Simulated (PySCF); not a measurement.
## Assignment exercise: C₆H₄F₂

Geometry (Å), atoms numbered from 1 in this order:
```xyz
12

F    -1.600   -2.168   -0.148
C    -0.794   -1.093   -0.074
C     0.572   -1.281    0.043
C     1.393   -0.169    0.118
C     0.859    1.107    0.075
C    -0.512    1.252   -0.043
F    -1.039    2.489   -0.086
C    -1.365    0.166   -0.120
H     0.972   -2.282    0.075
H     2.460   -0.299    0.211
H     1.486    1.982    0.132
H    -2.430    0.295   -0.210
```

Non-relativistic Hamiltonian, one conformer, no solvent model, averaged over atoms made equivalent by symmetry, fast rotation or ring inversion. σ from GIAO-PBE0/pcSseg-1; GFN2-xTB geometry; PySCF 2.14.0 with density-fitted response routines.

Chemical shifts δ = σref − σ; ¹³C, ¹H vs TMS, all at this level.

Q: Assign these signals to the numbered atoms. ¹³C{¹H} NMR (computed): δ 173.6, 136.4, 116.7, 109.9.

A: 
173.6 → C2/C6, aromatic carbon bearing fluorine: σ withdrawal by the attached heteroatom moves it downfield of the ring CH carbons
136.4 → C4, aromatic CH: the aromatic region
116.7 → C3/C5, aromatic CH
109.9 → C8, aromatic CH

Q: Assign these signals to the numbered atoms. ¹H NMR (500 MHz, computed): δ 7.62 (m, 1H), 7.13 (m, 2H), 7.09 (m, 1H).

A: 
| δ (ppm) | atoms | environment | reason |
| --- | --- | --- | --- |
| 7.62 | H10 | hydrogen on an aromatic CH | the ring current deshields protons in the ring plane |
| 7.13 | H9/H11 | hydrogen on an aromatic CH | – |
| 7.09 | H12 | hydrogen on an aromatic CH | – |

H9/H11 and H12 lie closer than the usual error of such a calculation, so a measured spectrum could show them in the other order.

Splittings by ¹⁹F in the carbon and heteronuclear signals aren't shown, as no couplings were computed. Shifts are as computed. Against solution values, carbons near 30 ppm lie about +3 ppm off and those near 130 ppm about +5 ppm. Of 1211 compounds with measured shifts, 218 miss one by over three times the rms of a fit or turn the order of signals round; such compounds aren't used in these exercises. Multiplicities follow the n + 1 count of equivalent neighbours, as no J values were calculated; m marks all less simple cases, F and P coupling included.

The PBE0/pcSseg-1 NMR shielding run behind this (12 atoms in its input) took 21 s of wall time on one thread (processor not recorded).
